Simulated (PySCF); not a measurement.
PySCF input for In(H)3(AsH3) (AsH₆In), SMILES [AsH3].[InH3] (of its parts, which are bonded in the computed structure), neutral, multiplicity 1, PBE-D3(BJ)/def2-TZVP. Coordinates come from a PBE-D3(BJ)/def2-TZVP optimisation. The def2 effective core potentials stand for the cores of In; spin–orbit coupling is left out.

```python
import numpy as np
from pyscf import gto, scf, dft, df
from pyscf.hessian import thermo

mol = gto.M(
    atom='''
    In   -0.00000000   -0.00000000    1.21193061
    H     1.50336145   -0.86796614    1.33905061
    H     0.00000000    1.73593229    1.33905060
    H    -1.50336146   -0.86796614    1.33905060
    As    0.00000000    0.00000000   -1.69516658
    H     1.12758280    0.65101023   -2.48708479
    H    -1.12758281    0.65101023   -2.48708480
    H     0.00000000   -1.30202047   -2.48708479
    ''',
    basis='def2-TZVP',
    ecp={'In': 'def2-tzvp'},
    charge=0,
    spin=0,
    max_memory=1600,
    verbose=3,
)
mf = dft.RKS(mol, xc='pbe').density_fit(auxbasis='def2-universal-jkfit')
mf.disp = 'd3bj'
mf.grids.level = 3
mf.conv_tol = 1e-11
mf.max_cycle = 100
mf.kernel()

# [left out here: the lines that compute and print the analytic Hessian (its translational invariance restored by hand, since the grid's response is missing), thermochemistry and intensities]
```

Log of the run:

```
converged SCF energy = -2429.21666126085

WARN: DFTD3 does not support analytical Hessian, using finite difference


WARN: Mole.unit (angstrom) is changed to Bohr

Mode                                 0                   1                   2
Irrep
Freq [cm^-1]                       74.1680            104.9599            150.9376
Reduced mass [au]                   1.0080             23.9207              1.0248
Force const [Dyne/A]                0.0033              0.1553              0.0138
Char temp [K]                     106.7113            151.0140            217.1657
Normal mode                   x     y     z       x     y     z       x     y     z
       0  In                -0.00  0.00 -0.00    0.00  0.00  0.06   -0.00  0.00  0.00
       1   H                -0.17 -0.30  0.00    0.00 -0.00  0.03   -0.00  0.06  0.32
       2   H                 0.35 -0.00 -0.00    0.00  0.00  0.03   -0.02  0.04 -0.42
       3   H                -0.17  0.30 -0.00   -0.00 -0.00  0.03   -0.03  0.06  0.10
       4  As                 0.00 -0.00  0.00   -0.00  0.00 -0.09    0.00 -0.01 -0.00
       5   H                -0.23  0.40 -0.00   -0.00 -0.00 -0.10   -0.09  0.30  0.12
       6   H                -0.23 -0.40  0.00    0.00 -0.00 -0.10   -0.08  0.29  0.38
       7   H                 0.46  0.00 -0.00    0.00  0.00 -0.10   -0.09  0.28 -0.50
Mode                                 3                   4                   5
Irrep
Freq [cm^-1]                      150.9483            352.3526            352.3572
Reduced mass [au]                   1.0248              1.0560              1.0560
Force const [Dyne/A]                0.0138              0.0772              0.0772
Char temp [K]                     217.1810            506.9569            506.9635
Normal mode                   x     y     z       x     y     z       x     y     z
       0  In                -0.00 -0.00  0.00    0.00 -0.01  0.00   -0.01 -0.00  0.00
       1   H                -0.05 -0.03  0.30    0.01  0.08  0.41    0.07  0.03 -0.52
       2   H                -0.07 -0.01  0.13   -0.01  0.05 -0.66    0.10  0.01 -0.09
       3   H                -0.04 -0.01 -0.43   -0.03  0.09  0.25    0.06 -0.01  0.61
       4  As                 0.01  0.00 -0.00   -0.00  0.02 -0.00    0.02  0.00 -0.00
       5   H                -0.29 -0.08 -0.50    0.04 -0.20 -0.12   -0.18 -0.01 -0.30
       6   H                -0.29 -0.09  0.35    0.01 -0.20 -0.20   -0.19 -0.04  0.25
       7   H                -0.30 -0.09  0.15    0.03 -0.18  0.32   -0.21 -0.02  0.04
Mode                                 6                   7                   8
Irrep
Freq [cm^-1]                      572.2858            573.1839            573.1857
Reduced mass [au]                   1.0275              1.0205              1.0205
Force const [Dyne/A]                0.1983              0.1975              0.1975
Char temp [K]                     823.3919            824.6841            824.6867
Normal mode                   x     y     z       x     y     z       x     y     z
       0  In                -0.00  0.00 -0.01   -0.00  0.01  0.00    0.01  0.00  0.00
       1   H                -0.03  0.02  0.57   -0.27 -0.51  0.09   -0.29 -0.46 -0.10
       2   H                 0.00 -0.04  0.57    0.18 -0.03 -0.13   -0.77 -0.01 -0.03
       3   H                 0.03  0.02  0.57    0.37 -0.67  0.04   -0.14  0.18  0.13
       4  As                -0.00  0.00 -0.01   -0.00  0.00  0.00    0.00  0.00  0.00
       5   H                 0.02  0.01  0.04   -0.00  0.01 -0.00   -0.00 -0.00 -0.01
       6   H                -0.02  0.01  0.04    0.00  0.00 -0.00    0.00  0.01  0.00
       7   H                -0.00 -0.02  0.04   -0.00 -0.00  0.01    0.01 -0.00  0.00
Mode                                 9                  10                  11
Irrep
Freq [cm^-1]                      872.5674            973.5255            973.5324
Reduced mass [au]                   1.0422              1.0151              1.0151
Force const [Dyne/A]                0.4675              0.5668              0.5668
Char temp [K]                    1255.4303           1400.6865           1400.6963
Normal mode                   x     y     z       x     y     z       x     y     z
       0  In                 0.00  0.00  0.00    0.00 -0.00 -0.00    0.00  0.00  0.00
       1   H                 0.01 -0.00 -0.05    0.01  0.01  0.01   -0.00 -0.01  0.02
       2   H                 0.00  0.01 -0.05   -0.00  0.00 -0.02   -0.01 -0.00  0.00
       3   H                -0.01 -0.00 -0.05   -0.01  0.01  0.01   -0.00  0.00 -0.02
       4  As                -0.00 -0.00 -0.02    0.00 -0.01  0.00    0.01  0.00 -0.00
       5   H                 0.24  0.14  0.49   -0.39  0.51 -0.14    0.01  0.35  0.31
       6   H                -0.24  0.14  0.49    0.39  0.44 -0.20   -0.06 -0.43 -0.28
       7   H                 0.00 -0.28  0.49   -0.06 -0.20  0.34   -0.70  0.02 -0.03
Mode                                12                  13                  14
Irrep
Freq [cm^-1]                     1727.5892           1727.5960           1732.6123
Reduced mass [au]                   1.0191              1.0191              1.0081
Force const [Dyne/A]                1.7920              1.7920              1.7830
Char temp [K]                    2485.6162           2485.6260           2492.8433
Normal mode                   x     y     z       x     y     z       x     y     z
       0  In                -0.01 -0.00 -0.00    0.00 -0.01 -0.00   -0.00 -0.00  0.00
       1   H                 0.39 -0.28  0.04   -0.57  0.29 -0.05   -0.50  0.29 -0.04
       2   H                -0.05  0.32  0.03    0.02  0.74  0.06   -0.00 -0.57 -0.04
       3   H                 0.69  0.40 -0.07    0.11 -0.00 -0.01    0.50  0.29 -0.04
       4  As                 0.00  0.00  0.00   -0.00  0.00  0.00    0.00  0.00 -0.00
       5   H                -0.01 -0.00  0.00   -0.00  0.00  0.00    0.00  0.00  0.00
       6   H                -0.00  0.00 -0.00    0.01 -0.00  0.00   -0.00  0.00  0.00
       7   H                 0.00 -0.00 -0.00   -0.00 -0.01 -0.00    0.00 -0.00  0.00
Mode                                15                  16                  17
Irrep
Freq [cm^-1]                     2174.1538           2197.4915           2197.4939
Reduced mass [au]                   1.0174              1.0221              1.0221
Force const [Dyne/A]                2.8334              2.9081              2.9081
Char temp [K]                    3128.1232           3161.7010           3161.7045
Normal mode                   x     y     z       x     y     z       x     y     z
       0  In                -0.00  0.00  0.00   -0.00  0.00 -0.00   -0.00 -0.00  0.00
       1   H                -0.00  0.00 -0.00    0.00 -0.00 -0.00    0.01 -0.00 -0.00
       2   H                -0.00 -0.00 -0.00    0.00 -0.01  0.00    0.00  0.00 -0.00
       3   H                 0.00  0.00 -0.00   -0.00 -0.00 -0.00    0.01  0.00  0.00
       4  As                -0.00  0.00 -0.01   -0.00  0.01  0.00   -0.01 -0.00 -0.00
       5   H                -0.43 -0.25  0.27   -0.17 -0.09  0.11    0.57  0.34 -0.40
       6   H                 0.43 -0.25  0.27    0.42 -0.23  0.29    0.43 -0.26  0.30
       7   H                -0.00  0.50  0.27   -0.00 -0.67 -0.40   -0.01  0.17  0.10
temperature 298.1500 [K]
pressure 101325.00 [Pa]
Rotational constants [GHz] 35.49218 1.21837 1.21837
Symmetry number 3
Zero-point energy (ZPE) 0.03982 [Eh]   104559.248 [J/mol]
                           tot       elec      trans        rot        vib
Entropy [J/mol/K]       345.843      0.000    174.559    100.547     70.737
Cv [J/mol/K]             90.188      0.000     12.472     12.472     65.245
Cp [J/mol/K]             98.502      0.000     20.786     12.472     65.245
Internal energy [J/mol]                      3718.434   3718.434 115548.555
Internal energy [Eh]   -2429.16982  -2429.21666
Enthalpy [J/mol]                             6197.391   3718.434 115548.555
Enthalpy [Eh]          -2429.16887
Gibbs free energy [J/mol]                  -45847.467 -26259.690  94458.333
Gibbs free energy [Eh] -2429.20815
mode   freq/cm-1   IR/(km/mol)
   1       74.17         0.000
   2      104.96         3.944
   3      150.94         0.192
   4      150.95         0.192
   5      352.35         3.831
   6      352.36         3.831
   7      572.29       341.675
   8      573.18       123.141
   9      573.19       123.131
  10      872.57        85.319
  11      973.53         6.293
  12      973.53         6.293
  13     1727.59       278.620
  14     1727.60       278.610
  15     1732.61        16.740
  16     2174.15        93.653
  17     2197.49        41.593
  18     2197.49        41.595
max |gradient| / (hartree/bohr): 3.3020507087670335e-05
APT charges: [ 0.9897 -0.3484 -0.3484 -0.3484  0.4689 -0.1378 -0.1378 -0.1378]
```

The calculation finished and met its thresholds.

Cost: about 2.3 core-minutes (a rough figure).
